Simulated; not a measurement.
`O[SiH](F)[SiH3]` + `[OH][AlH2]` → `O[SiH]([SiH3])[O][AlH2]` + H–F at 700 K and 1 bar (ligand exchange at the Si–F bond).

Isolated molecules relaxed with PBE0-D4/def2-TZVP; ΔE leaves out vibrations. CCSD(T)/CBS is the MP2 limit (def2-TZVPP, def2-QZVPP) plus CCSD(T) − MP2 in def2-TZVPP, frozen cores. This one scheme is used for every species. Each species was taken in one conformer, which may not be the lowest.

| species | CCSD(T)/CBS energy (Eh) | H − E (kJ/mol) | S (J/(mol·K)) |
| --- | --- | --- | --- |
| `O[SiH](F)[SiH3]` | -756.23815 | 208.0 | 452.3 |
| `[OH][AlH2]` | -319.03157 | 111.2 | 312.7 |
| `O[SiH]([SiH3])[O][AlH2]` | -974.86715 | 276.7 | 580.2 |
| H–F | -100.39570 | 45.2 | 198.5 |

H − E and S are ideal-gas, rigid-rotor, harmonic terms from PBE0-D4/def2-TZVP, for one conformer and one mirror image of each species. 1 Eh = 2625.50 kJ/mol, R = 8.31446 J/(mol·K).

Question: By hand: ΔE, ΔH, ΔS and ΔG.

Answer: ΔE = (-974.86715) + (-100.39570) − (-756.23815) − (-319.03157) = 0.00687 Eh = 18.0 kJ/mol. Δ(H − E) = 276.7 + 45.2 − 208.0 − 111.2 = 2.7, so ΔH = 20.7 kJ/mol. ΔS = 580.2 + 198.5 − 452.3 − 312.7 = 13.7 J/(mol·K). ΔG = 20.7 − 700 × (13.7)/1000 = 11.1 kJ/mol.

Question: By hand: the equilibrium constant, and the temperature at which ΔG would vanish if ΔH and ΔS stayed fixed.

Answer: log₁₀ K = −ΔG/(RT ln 10) = -0.8. ΔG = 0 at ΔH/ΔS = 1511 K, though so small a ΔS makes that figure unsure.

TΔS isn't small against ΔH here. A doubt of 5 kJ/mol in ΔE shifts log₁₀ K by 0.4 here. Other conformers and mirror images would add mixing entropy, several J/(mol·K) or more a flexible species. Modes under 60 cm⁻¹, often nearly free rotors, make the harmonic entropy too high. These are equilibria of isolated gas molecules and say nothing of rates. Largest T1 diagnostic: 0.013 (customary marks: 0.02 for closed shells, 0.045 for open ones).

Wall-clock times of runs on species here (2 to 12 atoms): PBE0-D4/def2-TZVPP single point (4 runs), 0.15 to 4.4 s each; PBE0-D4/def2-TZVP relaxation (4 runs), 0.76 s to 7.6 min each; MP2/def2-QZVPP single point (2 runs), 30 to 41 s each; PBE0-D4/def2-TZVP vibrational analysis (4 runs), 1.2 s to 5 min each. They ran on 2 to 4 threads of Arm Neoverse V1 (where recorded). Some hosts were shared with other jobs. The program was a development build.
